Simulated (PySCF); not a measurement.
Species: C6H16P (charge +1).
Geometry (PBE0-D3(BJ)/def2-SVP, Å), atoms numbered from 1 in this order:
```
atom  x, y, z in Å
C1     2.2355    0.9585   -0.2988
C2     1.4833   -0.0920   -1.1014
C3     0.4157   -0.8858   -0.3302
C4     0.9762   -1.7590    0.7929
P5    -0.8992    0.2013    0.3147
C6    -2.2781   -0.7531    0.9681
C7    -1.4878    1.3617   -0.9262
H8     1.5844    1.7791    0.0474
H9     3.0159    1.4209   -0.9188
H10    2.7351    0.5320    0.5830
H11    1.0265    0.3657   -1.9941
H12    2.1936   -0.8380   -1.4934
H13   -0.1204   -1.5306   -1.0515
H14    0.2087   -2.3929    1.2596
H15    1.7371   -2.4322    0.3730
H16    1.4604   -1.1634    1.5807
H17   -0.3798    0.9552    1.3885
H18   -3.0453   -0.0705    1.3618
H19   -2.7140   -1.3637    0.1634
H20   -1.9346   -1.4101    1.7791
H21   -0.6603    1.9945   -1.2752
H22   -1.9036    0.8039   -1.7787
H23   -2.2722    1.9994   -0.4934
```

Level: PBE0/pcSseg-1 in PySCF, non-relativistic, on one gas-phase PBE0-D3(BJ)/def2-SVP geometry that isn't relaxed in the solvent. The solvent is an IEF-PCM continuum (van der Waals radii × 1.2). The model holds no explicit solvent molecules, cavitation or dispersion.

```tsv
run	E − E(gas) (kcal/mol)	HOMO (eV)	HOMO–LUMO gap (eV)
gas	0.00	-13.39	9.68
P	-52.83	-9.43	10.07
Q	-42.40	-10.18	9.96
```

Task: The runs were made in acetonitrile and chloroform. Which run belongs to which solvent?

Result: P = acetonitrile, Q = chloroform. The dielectric constants are 4.711 (chloroform), 35.69 (acetonitrile), and the energy falls further as ε rises. In this model the ground state sees the solvent through ε alone.

Task: How constant is the ratio of the lowering to 1 − 1/ε?

Result: 
```
     solvent  1 − 1/ε  E − E(gas) (kcal/mol)  ratio (kcal/mol)  polarisation term (kcal/mol)
  chloroform    0.788                 -42.40             -53.8                        -43.02
acetonitrile    0.972                 -52.83             -54.4                        -54.09
```

The ratio changes by +1.0 % in size from chloroform to acetonitrile. The polarisation term is half the interaction of the solute with the induced surface charges.

Cost: 3 timed runs behind this (PBE0/pcSseg-1 NMR shielding; inputs of 23 atoms) took 26 to 28 s of wall time each, on one thread of Intel Xeon Platinum 8488C. The hosts were shared, so the times are rough.
